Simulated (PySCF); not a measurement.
## A survey of 29Si NMR shifts

PySCF calculation with NMR shieldings at PBE0/pcSseg-1/GIAO and geometry: GFN2-xTB; one computed conformer, equivalent nuclei averaged, isolated molecule, non-relativistic.

Shieldings were converted by a linear fit to measured shifts: 29Si (scatter 8.9 ppm rms, 25.8 ppm with the 6 outliers that the fit left out vs TMS, solution or neat liquid). A few per cent of atoms miss by over 2 rms, more outside the fitted compound classes.

Q: Give the 29Si shifts of `N#C[C@@H]1C[Si@@H]1C[SiH3]`, `CN(C)[Si@@H](S)N([SiH3])[SiH3]`, `N#C[SiH2]C[C@@H](F)[SiH2]N`, `[SiH3]/C=P/c1cccnc1`, `C#C[C@H]1C[SiH2]N[SiH2]1`, `CN[Si@H](C[SiH2]S)[SiH2]N`.

A: 
```tsv
compound	environment	δ (ppm)
[N:1]#[C:2][C@@H:3]1[CH2:4][Si@@H:5]1[CH2:6][SiH3:7]	Si7: silicon bonded to C, 3 H	-69.1
[N:1]#[C:2][C@@H:3]1[CH2:4][Si@@H:5]1[CH2:6][SiH3:7]	Si5: silicon bonded to 3 C, H, in a 3-membered ring	-94.6
[CH3:1][N:2]([CH3:3])[Si@@H:4]([SH:5])[N:6]([SiH3:7])[SiH3:8]	Si4: silicon bonded to 2 N, S, H	-19.9
[CH3:1][N:2]([CH3:3])[Si@@H:4]([SH:5])[N:6]([SiH3:7])[SiH3:8]	Si7/8: silicon bonded to N, 3 H (×2)	-49.7
[N:1]#[C:2][SiH2:3][CH2:4][C@@H:5]([F:6])[SiH2:7][NH2:8]	Si7: silicon bonded to C, N, 2 H	-36.1
[N:1]#[C:2][SiH2:3][CH2:4][C@@H:5]([F:6])[SiH2:7][NH2:8]	Si3: silicon bonded to 2 C, 2 H	-65.1
[SiH3]/C=P/c1cccnc1	silicon bonded to C, 3 H	-69.5
[CH:1]#[C:2][C@H:3]1[CH2:4][SiH2:5][NH:6][SiH2:7]1	Si7: silicon bonded to C, N, 2 H, in a 5-membered ring	-22.0
[CH:1]#[C:2][C@H:3]1[CH2:4][SiH2:5][NH:6][SiH2:7]1	Si5: silicon bonded to C, N, 2 H, in a 5-membered ring	-24.7
[CH3:1][NH:2][Si@H:3]([CH2:4][SiH2:5][SH:6])[SiH2:7][NH2:8]	Si5: silicon bonded to C, S, 2 H	-31.5
[CH3:1][NH:2][Si@H:3]([CH2:4][SiH2:5][SH:6])[SiH2:7][NH2:8]	Si3: silicon bonded to C, N, Si, H	-31.7
[CH3:1][NH:2][Si@H:3]([CH2:4][SiH2:5][SH:6])[SiH2:7][NH2:8]	Si7: silicon bonded to N, Si, 2 H	-58.1
```

Q: Match the shifts -25.4, -47.7, -61.0, -77.4, -125.5 ppm to `C#Cc1cpc([SiH3])n1C`, `C[P@@]1(=N)C[C@H]1[SiH3]`, `FC(F)(F)C1=CSC[SiH2]1`, `FC(F)(F)C1=NN([SiH3])CC1`, `FC(F)=C(F)S[C@H]1C[SiH2]1`.

A: -25.4: FC(F)(F)C1=CSC[SiH2]1 (silicon bonded to 2 C, 2 H, in a 5-membered ring); -47.7: FC(F)(F)C1=NN([SiH3])CC1 (silicon bonded to N, 3 H); -61.0: C[P@@]1(=N)C[C@H]1[SiH3] (silicon bonded to C, 3 H); -77.4: C#Cc1cpc([SiH3])n1C (silicon bonded to C, 3 H); -125.5: FC(F)=C(F)S[C@H]1C[SiH2]1 (silicon bonded to 2 C, 2 H, in a 3-membered ring).

Timing: 11 timed runs behind this (PBE0/pcSseg-1 NMR shielding; inputs of 14 to 22 atoms) took 27 s to 3.1 min of wall time each (median 65 s), on one thread of various Arm Neoverse and Intel Xeon processors (where recorded). Some hosts were shared, so the times are rough.
